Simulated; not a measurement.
The numbers below are computed, except where a source is named.
Question: Species: the polonium ion Po3+. Configuration: [Xe] 4f14 5d10 6s1 6p1 6d1 (not the ground configuration). Code: a radial shooting solver on a logarithmic mesh with Libxc functionals. Model: Dirac Kohn-Sham, PBE, spin-unpolarised, spherical densities, finite nucleus; open shells fill j = l - 1/2 first; Fermi nuclear charge, rms radius 5.5628 fm. Some entries of the table are withheld. Estimate them.

orbital,occ.,eigenvalue (Ry),r(max) (bohr)
1s1/2,2,-6840.416,0.009480
2s1/2,2,-1235.537,0.05549
2p1/2,2,-1188.346,0.04041
2p3/2,4,-1007.824,0.04836
3s1/2,2,-301.6769,0.1562
3p1/2,2,-280.1836,0.1453
3p3/2,4,-239.6263,0.1612
3d3/2,4,-204.2953,0.1250
3d5/2,6,-195.7297,0.1293
4s1/2,2,-72.02367,0.3501
4p1/2,2,-62.60704,0.3472
4p3/2,4,-52.54495,0.3793
4d3/2,4,-37.19976,0.3696
4d5/2,6,-35.32174,0.3793
4f5/2,6,(1),(2)
5s1/2,2,-15.00823,0.7542
4f7/2,8,(3),(4)
5p1/2,2,-11.68833,0.7869
5p3/2,4,-9.69077,0.8620
5d3/2,4,(5),(6)
5d5/2,6,(7),(8)
6s1/2,1,-3.39553,1.727
6p1/2,1,-2.57228,1.939
6p3/2,0,-2.28792,2.140
6d3/2,1,-1.33369,2.926
6d5/2,0,-1.30506,3.000

Answer: 
(1) 4f5/2 eigenvalue (Ry): -15.36648
(2) 4f5/2 r(max) (bohr): 0.3325
(3) 4f7/2 eigenvalue (Ry): -14.92697
(4) 4f7/2 r(max) (bohr): 0.3369
(5) 5d3/2 eigenvalue (Ry): -4.98225
(6) 5d3/2 r(max) (bohr): 0.9797
(7) 5d5/2 eigenvalue (Ry): -4.72305
(8) 5d5/2 r(max) (bohr): 1.008

Time and hardware: the calculation behind this took 0.23 s (wall time) on one thread (processor not recorded).
